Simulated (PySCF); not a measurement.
Species: C3H9Si (charge +1).
Geometry (PBE0-D3(BJ)/def2-SVP, Å), atoms numbered from 1 in this order:
```
atom  x, y, z in Å
C1    -0.523    1.739    0.145
Si2   -0.021   -0.018    0.064
C3     1.755   -0.426    0.229
C4    -1.264   -1.340   -0.147
H5    -0.035    2.295   -0.677
H6    -0.150    2.195    1.080
H7    -1.611    1.881    0.077
H8     2.309    0.032   -0.612
H9     1.950   -1.507    0.236
H10    2.167    0.031    1.145
H11   -0.850   -2.218   -0.668
H12   -2.174   -0.984   -0.652
H13   -1.564   -1.680    0.865
```

The closed-shell ground state was solved at several levels (PySCF, density fitting, gas phase, non-relativistic).

| level | basis functions | HOMO (eV) | LUMO (eV) | gap (eV) |
| --- | --- | --- | --- | --- |
| B97-2/pcSseg-2 | 277 | -14.42 | -7.43 | 6.99 |
| PBE0/pcSseg-1 | 120 | -14.77 | -7.56 | 7.21 |

Q: What might wB97X-D/def2-SVPD (156 basis functions) give for the same quantities?

A: HOMO -16.59 eV, LUMO -5.64 eV, gap 10.95 eV.

Q: Over all these levels, which gives the widest orbital gap and which the narrowest?

A: wB97X-D/def2-SVPD (range-separated hybrid) has the widest, 10.95 eV, and B97-2/pcSseg-2 (global hybrid, 21 % exact exchange) the narrowest, 6.99 eV. Functional and basis both differ between the two, so the spread mixes both effects.

Wall times with 13 atoms in the input: PBE0/pcSseg-1 NMR shielding, 14 s; B97-2/pcSseg-2 NMR shielding, 47 s; TDDFT wB97X-D/def2-SVPD, 1.8 min. They ran on one thread (processor not recorded). Each time covers all that its run computed.
